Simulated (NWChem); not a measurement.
|  | SMILES | formula | geometry optimised at |
|---|---|---|---|
| A | C[S][Al]([F])[Cl] | CH3AlClFS | PBE0/def2-SVP |
| B | B(Cl)([SiH3])O | BSiH4OCl | PBE0/def2-SVP |
| C | [OH][Ga]([OH])[OH] | GaH3O3 | PBE0/def2-SVP |
| D | [CH3][Ga]([F])[CH3] | C2H6FGa | PBE-D3(BJ)/def2-SVP |

### Question
Rank by dipole moment, lowest first, as NWChem gives it at B3LYP/6-311G**. Flexible species stand in one conformer each, which need not be the lowest.

### Answer
C (0.00 D), B (1.46 D), A (2.12 D), D (2.81 D)
